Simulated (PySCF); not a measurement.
Al(F)3(MeCN) (C2H3AlF3N), SMILES C(C)#N.[F][Al]([F])[F] (of its parts, which are bonded in the computed structure), neutral, multiplicity 1. Atoms are numbered in the order given.

```xyz
10

Al     0.0000     0.0000    -1.0791
F     -0.4788     1.5645    -1.3845
F     -1.1155    -1.1969    -1.3845
F      1.5943    -0.3676    -1.3845
C      0.0000     0.0000     3.5054
C      0.0000     0.0000     2.0619
N      0.0000     0.0000     0.9124
H     -0.6472    -0.8090     3.8735
H     -0.3770     0.9650     3.8735
H      1.0242    -0.1560     3.8735
```
Charge 0, spin multiplicity 1.

The structure is a stationary point at PBE0-D3(BJ)/def2-SVP. The structure was generated by enumeration; whether it is a known compound was not checked.

Method: PBE/pcSseg-1 run with PySCF.

GIAO shieldings, no solvent; atoms alike by connectivity are averaged. δ = σ(ref) − σ: ¹⁹F against CFCl3 (σ = 133.6 ppm); ¹³C against TMS (σ = 182.0 ppm); ¹⁵N against NH3 (σ = 267.0 ppm); ¹H against TMS (σ = 31.49 ppm), references at their B3LYP-D3(BJ)/def2-TZVP geometries, non-relativistic.

| atoms | nucleus | count | δ (ppm) |
|---|---|---|---|
| F2, F3, F4 | ¹⁹F | 3 | -217.6 |
| C6 | ¹³C | 1 | … |
| C5 | ¹³C | 1 | 2.3 |
| N7 | ¹⁵N | 1 | 228.4 |
| H8, H9, H10 | ¹H | 3 | … |

Complete the blanks. (The exact figures need the calculation; the answer reports its results.)


- C6, δ (ppm): 119.7
- H8, H9, H10, δ (ppm): 2.57
